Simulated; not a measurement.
Input (HSE06/def2-TZVPD):

Input:
```yaml
crystal:
  periodic: [false, false, false]
  atoms:
    - {symbol: F, position_ang: [-0.00000000, -0.00000000, -1.85692335]}
    - {symbol: S, position_ang: [0.00000000, 0.00000000, 0.00000000]}
    - {symbol: F, position_ang: [0.00000000, 0.00000000, 1.85692335]}
basis:
  gaussian:
    orbitals: def2-TZVPD
hamiltonian:
  xc: {name: HSE06}
total_charge: -1
magnetization: {spin_polarized: true, initial_magnetization: 1}
output: {forces: true}
```

Output:

```
WARN dft: RAYON_NUM_THREADS=1 ignored (pool sized by the plan → 1); use --threads N
Functional definition: HSE06
integrals: 0.05 GiB planned
709 factors; their error is unknown
integrals: 0.08 GiB planned
44 factors; integrals over basis functions are off by at most 5.1e-4 eV
mean field: 0.51 GiB planned
mean field evaluation 1: about -16261.5058 eV, gradient 1.7e1 eV
mean field evaluation 2: about -16260.8756 eV, gradient 2.6e1 eV
mean field evaluation 4: about -16262.6254 eV, gradient 1.8e0 eV
mean field evaluation 8: about -16262.6840 eV, gradient 3.4e-2 eV
mean field evaluation 16: about -16262.6840 eV, gradient 3.2e-5 eV
mean field -16262.68400656 eV, -597.6426139981 hartree, gradient 3.2e-5 eV, S^2 0.755505; 0 other end points of the search recorded, 0 dependent functions left out
the calculation of the forces begins
reference -16262.68405891 eV, -597.6426159216 hartree; 18, 17 occupied and 108, 109 virtual orbitals, 709 factors
Total energy: -16262.68405891 eV, -597.6426159216 hartree
Atom 0 at    -0.000000    -0.000000    -1.856923 Å, force    -0.000000    -0.000000     0.410377 eV/Å
Atom 1 at     0.000000     0.000000     0.000000 Å, force    -0.000000     0.000000     0.000000 eV/Å
Atom 2 at     0.000000     0.000000     1.856923 Å, force     0.000000     0.000000    -0.410377 eV/Å
Dipole moment:     0.000000    -0.000000    -0.000000 e Å
```
